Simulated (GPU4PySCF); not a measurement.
azobenzene (C₁₂H₁₀N₂), SMILES c1ccc(/N=N/c2ccccc2)cc1.

Geometry optimised at B3LYP-D3(BJ)/def2-TZVP. One conformer was computed; it need not be the lowest.

Two levels are set side by side: PBE/def2-TZVPD (GPU4PySCF) and CAM-B3LYP/def2-TZVPD (GPU4PySCF). Same geometry, gas phase. Differences are taken from unrounded values.

```
quantity                     CAM-B3LYP
---------------------------  ---------
orbital gap (eV)                  6.47
highest occupied level (eV)      -7.82
lowest empty level (eV)          -1.35
mean polarisability (bohr³)      177.9
```

What does PBE give, and how far is it from CAM-B3LYP? (The exact figures need the calculation; the answer reports its results.)


```json
[
 {"quantity": "orbital gap (eV)", "PBE": "1.92", "PBE minus CAM-B3LYP": "-4.55"},
 {"quantity": "highest occupied level (eV)", "PBE": "-5.11", "PBE minus CAM-B3LYP": "2.72"},
 {"quantity": "lowest empty level (eV)", "PBE": "-3.19", "PBE minus CAM-B3LYP": "-1.83"},
 {"quantity": "mean polarisability (bohr³)", "PBE": "192.8", "PBE minus CAM-B3LYP": "14.9"}
]
```

PBE's occupied levels lie high since its potential decays too fast outside the molecule; exact exchange lowers them and widens the gap. PBE's more diffuse valence density responds more strongly to a field. Differences between two approximate levels are no errors against the true value.
